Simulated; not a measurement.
**Nudged elastic band run: BClFH3O**

Input file:

```yaml
crystal:
  periodic: [false, false, false]
  atoms:
    - { symbol: B, position_ang: [-0.053593, -0.471112, 0.031073] }
    - { symbol: H, position_ang: [-0.156911, -1.02988, 1.087561] }
    - { symbol: Cl, position_ang: [1.579781, 0.033523, -0.504033] }
    - { symbol: O, position_ang: [-1.06224, -0.246553, -0.816913] }
    - { symbol: H, position_ang: [-1.920388, -0.52336, -0.469303] }
    - { symbol: F, position_ang: [0.021361, 1.954583, 1.293409] }
    - { symbol: H, position_ang: [0.79139, 1.779398, 0.797106] }
basis:
  gaussian: { orbitals: def2-SVP }
hamiltonian:
  xc: b3lyp
  dispersion: d4
neb:
  order_check: false
  images: 5
  f_tol: 0.05
  max_iterations: 60
  final_atoms:
    - { symbol: B, position_ang: [-0.16964979, 0.5925027, -0.53280496] }
    - { symbol: H, position_ang: [0.53336386, -0.33370059, 2.50239162] }
    - { symbol: Cl, position_ang: [1.24111009, -0.19011988, -1.27487634] }
    - { symbol: O, position_ang: [-1.40292952, 0.06764861, -0.59636497] }
    - { symbol: H, position_ang: [-1.45001559, -0.76985194, -1.07368366] }
    - { symbol: F, position_ang: [0.00354507, 1.73840993, 0.10095954] }
    - { symbol: H, position_ang: [0.44397588, 0.39171017, 2.29327877] }
  initial_path:
    images:
      - { positions_ang: [[-0.053593, -0.471112, 0.031073], [-0.156911, -1.02988, 1.087561], [1.579781, 0.033523, -0.504033], [-1.06224, -0.246553, -0.816913], [-1.920388, -0.52336, -0.469303], [0.021361, 1.954583, 1.293409], [0.79139, 1.779398, 0.797106]] }
      - { positions_ang: [[-0.03417619, -0.3106643, 0.01814685], [-0.11575033, -0.70918609, 1.23498894], [1.59917505, 0.03998903, -0.63487611], [-1.10770401, -0.14793138, -0.79182596], [-1.85179248, -0.61739314, -0.5091952], [0.12746212, 1.79621177, 1.05786246], [0.58218586, 1.4455731, 1.04379903]] }
      - { positions_ang: [[-0.01475939, -0.15021659, 0.0052207], [-0.07458967, -0.38849217, 1.38241688], [1.61856911, 0.04645505, -0.76571923], [-1.15316803, -0.04930975, -0.76673892], [-1.78319697, -0.71142628, -0.54908741], [0.23356323, 1.63784055, 0.82231593], [0.37298171, 1.11174819, 1.29049205]] }
      - { positions_ang: [[0.00465742, 0.01023111, -0.00770545], [-0.033429, -0.06779826, 1.52984482], [1.63796316, 0.05292108, -0.89656234], [-1.19863204, 0.04931187, -0.74165189], [-1.71460145, -0.80545942, -0.58897961], [0.33966435, 1.47946932, 0.58676939], [0.16377757, 0.77792329, 1.53718508]] }
      - { positions_ang: [[-0.05344498, 0.20432164, -0.18273862], [0.15550195, -0.15643237, 1.85402709], [1.5056788, -0.02809257, -1.02266701], [-1.2667312, 0.05542412, -0.69322291], [-1.62640617, -0.79359026, -0.75054763], [0.22762459, 1.56578286, 0.42483277], [0.25717701, 0.64918558, 1.78921631]] }
      - { positions_ang: [[-0.11154739, 0.39841217, -0.35777179], [0.34443291, -0.24506648, 2.17820935], [1.37339445, -0.10910622, -1.14877167], [-1.33483036, 0.06153637, -0.64479394], [-1.53821088, -0.7817211, -0.91211564], [0.11558483, 1.6520964, 0.26289615], [0.35057644, 0.52044787, 2.04124754]] }
      - { positions_ang: [[-0.16964979, 0.5925027, -0.53280496], [0.53336386, -0.33370059, 2.50239162], [1.24111009, -0.19011988, -1.27487634], [-1.40292952, 0.06764861, -0.59636497], [-1.45001559, -0.76985194, -1.07368366], [0.00354507, 1.73840993, 0.10095954], [0.44397588, 0.39171017, 2.29327877]] }
```

Command:

```bash
$ dft run input.yaml --threads 1 --pin off --max-ram 2048MiB --backend cpu --events-out ev --progress --plain --runs-dir out
```

Output, in part (warnings, iteration lines, the closing report on the highest movable image, with atoms numbered from 0):

```
NEB end point (image 0): max|allowed force component| = 1.982e-2 eV/Å (the criterion of neb.relax_end_points is 1.000e-2)
NEB end point (image 6): max|allowed force component| = 5.203e-3 eV/Å (the criterion of neb.relax_end_points is 1.000e-2)
NEB iter   1: max|band force component| = 7.109e1 eV/Å  barrier→ = 10.5884 eV  barrier← = 11.8231 eV  Δτ_max = 0.2000 Å  (176 SCF iters)
NEB iter   2: max|band force component| = 1.429e1 eV/Å  barrier→ = 1.7597 eV  barrier← = 2.9944 eV  Δτ_max = 0.1994 Å  (163 SCF iters)
NEB iter   3: max|band force component| = 9.169e0 eV/Å  barrier→ = 1.2092 eV  barrier← = 2.4439 eV  Δτ_max = 0.1969 Å  (153 SCF iters)
NEB iter   4: max|band force component| = 1.074e0 eV/Å  barrier→ = 1.2243 eV  barrier← = 2.4590 eV  Δτ_max = 0.1835 Å  (147 SCF iters)
NEB iter   5: max|band force component| = 6.984e-1 eV/Å  barrier→ = 1.1860 eV  barrier← = 2.4207 eV  Δτ_max = 0.2000 Å  (145 SCF iters)
NEB iter   6: max|band force component| = 1.384e0 eV/Å  barrier→ = 1.1706 eV  barrier← = 2.4053 eV  Δτ_max = 0.1005 Å  (152 SCF iters)
NEB iter   7: max|band force component| = 5.363e-1 eV/Å  barrier→ = 1.1563 eV  barrier← = 2.3911 eV  Δτ_max = 0.1999 Å  (146 SCF iters)
NEB iter   8: max|band force component| = 2.070e0 eV/Å  barrier→ = 0.9566 eV  barrier← = 2.1913 eV  Δτ_max = 0.1045 Å  (152 SCF iters)
NEB iter   9: max|band force component| = 2.797e0 eV/Å  barrier→ = 0.5573 eV  barrier← = 1.7920 eV  Δτ_max = 0.0503 Å  (145 SCF iters)
NEB iter  10: max|band force component| = 2.340e0 eV/Å  barrier→ = 0.3956 eV  barrier← = 1.6304 eV  Δτ_max = 0.0499 Å  (149 SCF iters)
NEB iter  11: max|band force component| = 1.634e0 eV/Å  barrier→ = 0.3444 eV  barrier← = 1.5791 eV  Δτ_max = 0.0981 Å  (148 SCF iters)
NEB iter  12: max|band force component| = 5.477e-1 eV/Å  barrier→ = 0.3106 eV  barrier← = 1.5453 eV  Δτ_max = 0.1937 Å  (146 SCF iters)
NEB iter  13: max|band force component| = 5.335e-1 eV/Å  barrier→ = 0.2958 eV  barrier← = 1.5305 eV  CI = image 2  Δτ_max = 0.0991 Å  (150 SCF iters)
NEB iter  14: max|band force component| = 9.395e-1 eV/Å  barrier→ = 0.3690 eV  barrier← = 1.6037 eV  CI = image 2  Δτ_max = 0.0988 Å  (143 SCF iters)
NEB iter  15: max|band force component| = 1.433e0 eV/Å  barrier→ = 0.4243 eV  barrier← = 1.6590 eV  CI = image 2  Δτ_max = 0.0994 Å  (145 SCF iters)
NEB iter  16: max|band force component| = 1.858e0 eV/Å  barrier→ = 0.6798 eV  barrier← = 1.9145 eV  CI = image 2  Δτ_max = 0.1928 Å  (142 SCF iters)
NEB iter  17: max|band force component| = 1.609e0 eV/Å  barrier→ = 1.0245 eV  barrier← = 2.2592 eV  CI = image 2  Δτ_max = 0.1969 Å  (140 SCF iters)
NEB iter  18: max|band force component| = 1.497e0 eV/Å  barrier→ = 1.2368 eV  barrier← = 2.4715 eV  CI = image 2  Δτ_max = 0.1007 Å  (143 SCF iters)
NEB iter  19: max|band force component| = 8.150e-1 eV/Å  barrier→ = 1.1353 eV  barrier← = 2.3700 eV  CI = image 2  Δτ_max = 0.0671 Å  (147 SCF iters)
NEB iter  20: max|band force component| = 2.177e-1 eV/Å  barrier→ = 1.0970 eV  barrier← = 2.3318 eV  CI = image 2  Δτ_max = 0.0998 Å  (148 SCF iters)
NEB iter  21: max|band force component| = 1.690e-1 eV/Å  barrier→ = 1.0935 eV  barrier← = 2.3282 eV  CI = image 2  Δτ_max = 0.0788 Å  (149 SCF iters)
NEB iter  22: max|band force component| = 1.281e-1 eV/Å  barrier→ = 1.0894 eV  barrier← = 2.3241 eV  CI = image 2  Δτ_max = 0.0763 Å  (150 SCF iters)
NEB iter  23: max|band force component| = 9.864e-2 eV/Å  barrier→ = 1.0882 eV  barrier← = 2.3230 eV  CI = image 2  Δτ_max = 0.0477 Å  (150 SCF iters)
NEB iter  24: max|band force component| = 9.937e-2 eV/Å  barrier→ = 1.0877 eV  barrier← = 2.3225 eV  CI = image 2  Δτ_max = 0.0244 Å  (136 SCF iters)
NEB iter  25: max|band force component| = 1.127e-1 eV/Å  barrier→ = 1.0875 eV  barrier← = 2.3222 eV  CI = image 2  Δτ_max = 0.0121 Å  (125 SCF iters)
NEB iter  26: max|band force component| = 3.488e-2 eV/Å  barrier→ = 1.0874 eV  barrier← = 2.3222 eV  CI = image 2  Δτ_max = 0.0000 Å  (249 SCF iters)
Total energy: -18005.59128753 eV, -661.6932751886 hartree
Atom 0 at     0.111314     0.076205    -0.030448 Å, force     0.007005     0.024170     0.001750 eV/Å
Atom 1 at     0.168051    -0.338453     1.264558 Å, force     0.001488    -0.003842     0.011267 eV/Å
Atom 2 at     1.699542    -0.126715    -0.796084 Å, force     0.004241    -0.001713    -0.004253 eV/Å
Atom 3 at    -0.998566    -0.284500    -0.714543 Å, force    -0.009156    -0.005949    -0.001656 eV/Å
Atom 4 at    -1.834864    -0.139654    -0.256901 Å, force    -0.001139     0.003043    -0.002972 eV/Å
Atom 5 at    -0.032618     1.609640     0.620291 Å, force     0.002080    -0.036198     0.010144 eV/Å
Atom 6 at     0.086541     0.700076     1.332027 Å, force    -0.004519     0.020490    -0.014279 eV/Å
Dipole moment:    -0.414125    -0.064089     0.474521 e Å
```

It converged. Neighbouring images differ by up to 2.3 eV, so the band resolves the path poorly. A vibrational analysis at the climbing image gives one clearly imaginary mode, 1193i cm⁻¹: a first-order saddle point. The orbitals stay closed-shell, which can raise the energy where a bond breaks towards radicals; this wasn't checked here.

Final band (atoms are numbered from 1 in the order of the input):

| image | path coordinate (Å) | energy (kJ/mol) | B1–H2 (Å) | F6–H7 (Å) | B1–F6 (Å) |
| --- | --- | --- | --- | --- | --- |
| 0 | 0.00 | 0.0 | 1.20 | 0.93 | 2.74 |
| 1 | 1.21 | 12.5 | 1.21 | 0.93 | 2.71 |
| 2 | 2.43 | 104.9 | 1.36 | 1.16 | 1.67 |
| 3 | 3.84 | -114.1 | 2.64 | 2.44 | 1.33 |
| 4 | 5.25 | -117.0 | 3.12 | 3.51 | 1.33 |
| 5 | 6.66 | -117.1 | 3.49 | 3.64 | 1.32 |
| 6 | 8.08 | -119.1 | 3.25 | 2.61 | 1.32 |

Time of the run: 4.3 min on 1 thread of Arm Neoverse V2 (shared host), peak memory 0.16 GiB.
